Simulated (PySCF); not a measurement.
Method used: core-valence-separated Tamm–Dancoff BHandHLYP/aug-pcX-1 (pcseg-1 on H, def2-SVPD on Si) in PySCF, non-relativistic, gas phase, PBE0-D3(BJ)/def2-SVP geometry. No empirical shift is added; at this level the pattern usually sits a few eV under experiment.

Main lines of an unknown, eV (oscillator strength): C K: 285.2 (0.011), 285.3 (0.009), 285.6 (0.022), 285.7 (0.024), 285.9 (0.028). Listed: the first five lines at most of each edge with a tenth or more of its strongest line's intensity; roots within 0.03 eV on the same or equivalent atoms are summed. Only the lowest roots were sought, and the top ones are left out.

Question: Which candidate gives them?
A. `CCC[SiH2][SiH]([SiH3])[SiH3]`
B. `CC(C)[Si]([SiH3])([SiH3])[SiH3]`

Answer: A. 

- `CCC[SiH2][SiH]([SiH3])[SiH3]`: C K: 285.2 (0.011), 285.3 (0.009), 285.6 (0.022), 285.7 (0.024), 285.9 (0.028). First C line listed at 285.2 eV, hole on the sp3 carbon bound to silicon.
- `CC(C)[Si]([SiH3])([SiH3])[SiH3]`: C K: 285.1 (0.024), 285.4 (0.017), 285.8 (0.028), 286.1 (0.048), 286.2 (0.056). First C line listed at 285.1 eV, hole on the sp3 carbon bound to silicon.

One conformer each; other structures than these candidates weren't tested.

Shape of the structure used: `[CH3:1][CH2:2][CH2:3][SiH2:4][SiH:5]([SiH3:6])[SiH3:7]`: C1–C2–C3–Si4 179°, C2–C3–Si4–Si5 -179°, C3–Si4–Si5–Si6 61°.

Time and hardware: of two timed runs behind this (inputs of 23 atoms), the shorter needed 72 s of wall time and the longer 73 s, on one thread of Arm Neoverse N1. The hosts were shared with other jobs.
